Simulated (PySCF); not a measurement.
Static response to an electric field

Ga(OEt2)Et3, C10H25GaO.
Cartesian coordinates in Å at the PBE0-D3(BJ)/def2-SVP level; atoms count from 1:
```xyz
37
C10H25GaO angstrom
Ga     0.0268    0.3196   -1.0078
O      0.0005    0.4700    1.1665
C      1.1608    0.7051    1.9574
C      1.8513   -0.5744    2.3724
C     -1.2649    0.6084    1.7977
C     -1.5979   -0.5236    2.7425
H      0.8682    1.3098    2.8331
H      1.8368    1.3201    1.3448
H      1.2219   -1.1902    3.0297
H      2.1134   -1.1727    1.4885
H      2.7815   -0.3374    2.9108
H     -1.2993    1.5852    2.3136
H     -1.9932    0.6500    0.9755
H     -0.9265   -0.5479    3.6136
H     -2.6244   -0.3992    3.1192
H     -1.5360   -1.4917    2.2243
C      2.0020    0.3851   -1.3141
C      2.3345    0.0943   -2.7782
H      2.5202   -0.3448   -0.6680
H      2.3977    1.3779   -1.0352
H      3.4177    0.1280   -2.9889
H      1.9814   -0.9048   -3.0855
H      1.8571    0.8199   -3.4584
C     -1.0394    1.9509   -1.4613
C     -2.5158    1.7169   -1.7694
H     -0.5472    2.4199   -2.3328
H     -0.9264    2.6890   -0.6463
H     -3.0506    2.6413   -2.0504
H     -2.6501    1.0038   -2.5992
H     -3.0588    1.2882   -0.9095
C     -0.8727   -1.4589   -1.1438
C     -0.0822   -2.6216   -0.5541
H     -1.0653   -1.6402   -2.2175
H     -1.8771   -1.4015   -0.6868
H     -0.5889   -3.5959   -0.6700
H      0.9093   -2.7190   -1.0269
H      0.1014   -2.4831    0.5248
```

Level: PBE0/def2-SVPD (PySCF), static field, nuclei fixed, core orbitals frozen in the response. The polarisability tensor in these axes (au):

```
x   162.39  -4.53  -2.24
y    -4.53 151.75  -4.54
z    -2.24  -4.54 157.80
```

**Question.** What are the eigenvalues, a third of the trace, and Δα (Δα² = ½Σ(αi − αj)² over the three pairs)?

**Answer.** Principal values 147.60, 160.22 and 164.12 au; mean 157.31 au = 23.31 Å³ = 25.94 × 10⁻⁴⁰ C²·m²/J; Δα = 14.96 au (10 % of the mean).

**Question.** What is the dipole moment, and where does it point?

**Answer.** (0.01, 0.48, 4.10) D, 4.13 D in size, pointing from the negative to the positive side. Measured along this direction, the outermost atoms are H23 at the negative end and H14 at the positive end.

**Question.** In TDDFT the mean static polarisability is Σ f/ω² over all singlet excitations (ω in hartree). How much of it do the 15 lowest give? Their energies (eV) and oscillator strengths: 5.58, 0.0121; 5.67, 0.0097; 6.00, 0.0023; 6.11, 0.0043; 6.16, 0.0089; 6.23, 0.0036; 6.28, 0.0048; 6.32, 0.0043; 6.42, 0.0021; 6.56, 0.0060; 6.85, 0.0007; 6.91, 0.0050; 6.96, 0.0056; 7.01, 0.0061; 7.06, 0.0069.

**Answer.** They add up to 1.56 au, 1.0 % of the 157.31 au; the largest single term is 0.29 au, from the state at 5.58 eV. Terms in order: 0.29, 0.22, 0.05, 0.08, 0.17, 0.07, 0.09, 0.08, 0.04, 0.10, 0.01, 0.08, 0.09, 0.09, 0.10 au. Higher excitations give the rest. The strengths listed sum to 0.082.

**Question.** Estimate the molar refractivity from the static electronic polarisability.

**Answer.** Lorentz–Lorenz: R = (4π/3)N_A α = 2.5225 cm³/(mol·Å³) × 23.31 Å³ = 58.8 cm³/mol, in the limit of long wavelengths.

**Question.** In a dilute gas of rigid molecules at 298 K, how does the orientational term μ²/3kT compare with the electronic polarisability?

**Answer.** In Gaussian units μ²/3kT = 137.95 Å³ against 23.31 Å³, a ratio of 5.92; the Debye molar polarisation (4π/3)N_A(α + μ²/3kT) is 406.8 cm³/mol, leaving out the vibrational part.

**Question.** Give the principal axes and the span of the nuclei along them.

**Answer.** Largest value along (0.95, -0.30, -0.12), where the nuclei span 6.99 Å; middle along (-0.04, -0.46, 0.89), 7.01 Å; least along (0.32, 0.84, 0.44), 6.12 Å. 

**Question.** Find the Langevin capture rate constant for NH4+ (18.034 u) meeting this molecule (230.116 u), k = 2.342 × 10⁻⁹ cm³/s × √(α in Å³ / reduced mass in u).

**Answer.** The reduced mass is 16.72 u, so k = 2.77 × 10⁻⁹ cm³/s. The formula leaves out the permanent dipole, which adds to the capture rate.

One conformer (not necessarily the lowest) at the PBE0-D3(BJ)/def2-SVP geometry, without solvent, vibrations or thermal averaging. The calculation is non-relativistic, for gallium too.

The run behind these numbers computed excited states as well. On Intel Xeon Platinum 8375C at 2.90 GHz, 2 threads, no GPU, shared host with 64 logical CPUs at a one-minute load of 26, this took 4.0 min wall, 8.6 min CPU (grids of density and orbitals included) and 3.6 GiB of memory at its peak.
